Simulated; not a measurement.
Reactions of ClH$_{2}$Sb, SMILES `[Cl][SbH2]`.

Program: an electronic-structure code. Geometries: PBE0-D4/def2-TZVP. ΔE: electronic, gas phase. CCSD(T)/CBS is the MP2 limit (def2-TZVPP, def2-QZVPP) plus CCSD(T) − MP2 in def2-TZVPP, frozen cores. This one scheme is used for every species, atoms too. DFT in def2-TZVPP. No spin–orbit coupling; open shells (•) take unrestricted orbitals. Spin–orbit coupling would lower the free atoms: a little for Cl, F. Elements past krypton have def2 core potentials. Bonds to Sb are less sure, by a few kJ/mol each and by 10 to 20 or more in all where they break to atoms, as the def2 sets lack core-valence functions. One conformer a species, not always the lowest.

| reaction | CCSD(T)/CBS(def2) (kcal/mol) |
| --- | --- |
| `[Cl][SbH2]` + `CC1CO1` → `C[C@H]1O[C@@H]1[SbH2]` + HCl | 20.5 |
| `[Cl][SbH2]` + H₂O → `[OH][SbH2]` + HCl | 16.5 |
| `[Cl][SbH2]` + `NC=O` → `O=C[NH][SbH2]` + HCl | 14.1 |
| `[Cl][SbH2]` → Cl• + 2 H• + Sb• | ? |
| `[Cl][SbH2]` → Cl• + `[SbH2]`• | 79.3 |
| `[Cl][SbH2]` → H• + `[Cl][SbH]`• | 69.4 |
| `[Cl][SbH2]` + `O[SiH3]` → `[SiH3][O][SbH2]` + HCl | 12.4 |
| `[Cl][SbH2]` + `N[SiH3]` → `[SiH3][NH][SbH2]` + HCl | ? |
| `[Cl][SbH2]` + `CCC` → `C[CH](C)[SbH2]` + HCl | ? |
| `[Cl][SbH2]` + F• → `[Cl][SbH]`• + H–F | -73.1 |

(1) Fill in the missing values. (Best estimate.)

Largest T1 diagnostic: 0.017, for `O=C[NH][SbH2]`.

## Answers

(1) Computed: `[Cl][SbH2]` → Cl• + 2 H• + Sb•: +205.9 kcal/mol; `[Cl][SbH2]` + `N[SiH3]` → `[SiH3][NH][SbH2]` + HCl: +16.2 kcal/mol; `[Cl][SbH2]` + `CCC` → `C[CH](C)[SbH2]` + HCl: +20.0 kcal/mol.

Wall-clock times of runs on species here (2 to 13 atoms): PBE0-D4/def2-TZVPP single point (17 runs), 0.15 to 4.4 s each; PBE0-D4/def2-TZVP relaxation (17 runs), 0.65 to 77 s each; CCSD(T)/def2-TZVPP single point (17 runs), 0.25 s to 6.9 min each; PBE0-D4/def2-TZVP vibrational analysis (16 runs), 0.8 s to 3.2 min each. They ran on 2 to 4 threads of various AMD EPYC and Arm Neoverse processors (where recorded). Some hosts were shared, and the program was a development build.
